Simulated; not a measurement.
Calculated with an electronic-structure code (gas phase, PBE0-D4/def2-TZVP geometries, no zero-point term in ΔE). CBS: MP2 limit from def2 TZ/QZ plus the TZ coupled-cluster correction, frozen cores. Functionals use def2-TZVPP. B3LYP here is the variant with VWN-RPA as its local correlation; programs differ in this. Each species was taken in one conformer, which may not be the lowest.

Reaction (formal exchange of groups at the Si–O bond): `N[SiH2]OC[SiH3]` + `C=CCN` → `C=C[SiH2]N` + `NCOC[SiH3]`

`N[SiH2]OC[SiH3]`:

Cartesian coordinates in Å:
```
N -1.015 2.356 -1.501
Si -1.179 0.738 -1.007
O 0.074 0.237 -0.053
C 0.105 -1.085 0.462
Si 1.660 -1.288 1.512
H -0.353 2.615 -2.214
H -1.178 3.113 -0.858
H -2.437 0.607 -0.224
H -1.213 -0.124 -2.218
H -0.785 -1.293 1.074
H 0.107 -1.827 -0.350
H 2.870 -1.054 0.681
H 1.702 -2.673 2.057
H 1.643 -0.321 2.639
```

`C=CCN`:

```xyz
11

C    -0.712    0.150    1.713
C     0.061   -0.307    0.740
C     0.330    0.404   -0.545
N    -0.014   -0.439   -1.686
H    -0.853   -0.403    2.635
H    -1.234    1.097    1.623
H     0.564   -1.265    0.866
H     1.385    0.726   -0.547
H    -0.279    1.311   -0.589
H     0.232    0.026   -2.551
H     0.520   -1.300   -1.657
```

`C=C[SiH2]N`:

```xyz
11

C    -0.042    1.243   -1.271
C    -0.801    0.895   -0.237
Si   -0.388   -0.528    0.896
N     1.058   -1.363    0.507
H    -0.290    2.074   -1.926
H     0.872    0.703   -1.507
H    -1.707    1.472   -0.047
H    -1.509   -1.507    0.849
H    -0.256   -0.003    2.282
H     1.962   -0.975    0.717
H     1.101   -2.010   -0.262
```

`NCOC[SiH3]`:

Z-matrix (Å, degrees):
```
C
O 1 1.405
N 1 1.436 2 112.1
H 1 1.100 2 109.9 3 -120.2
H 1 1.096 2 104.1 3 123.7
C 2 1.413 1 113.4 3 64.7
H 3 1.010 1 112.9 2 86.4
H 3 1.008 1 112.9 2 -148.5
Si 6 1.883 2 108.7 1 -174.6
H 6 1.103 2 110.6 1 64.5
H 6 1.098 2 110.7 1 -53.8
H 9 1.489 6 108.5 2 -178.8
H 9 1.486 6 110.9 2 -59.3
H 9 1.486 6 110.5 2 61.8
```

```csv
species,B3LYP energy (Eh)
`N[SiH2]OC[SiH3]`,-752.67995
`C=CCN`,-173.32673
`C=C[SiH2]N`,-424.76684
`NCOC[SiH3]`,-501.19509
```

Problem. Work out ΔE.

Solution. ΔE = (-424.76684) + (-501.19509) − (-752.67995) − (-173.32673) = 0.04475 Eh = +1.22 eV. CCSD(T)/CBS gives +1.25 eV.

Largest T1 diagnostic among the species: 0.011.

In def2-TZVPP, CCSD(T) changes the Hartree–Fock value by −0.09 eV (the triples alone add −0.02 eV) and MP2 changes it by −0.04 eV. From PBE to PBE0 (25 % exact exchange), in def2-TZVPP and without D4, ΔE moves by +0.05 eV.

Wall-clock times of runs on species here (11 to 14 atoms): PBE0-D4/def2-TZVPP single point (4 runs), 1.9 to 6.5 s each on 2 to 4 threads; PBE0-D4/def2-TZVP relaxation (4 runs), 14 to 64 s each on 2 to 4 threads; PBE0-D4/def2-TZVP vibrational analysis (2 runs), 86 s to 5.3 min each on 2 threads; CCSD(T)/def2-TZVPP single point (4 runs), 61 s to 8.6 min each on 2 to 4 threads. They ran on AMD EPYC 9R14 or Arm Neoverse V2 (where recorded). Some hosts were shared, and the program was a development build.
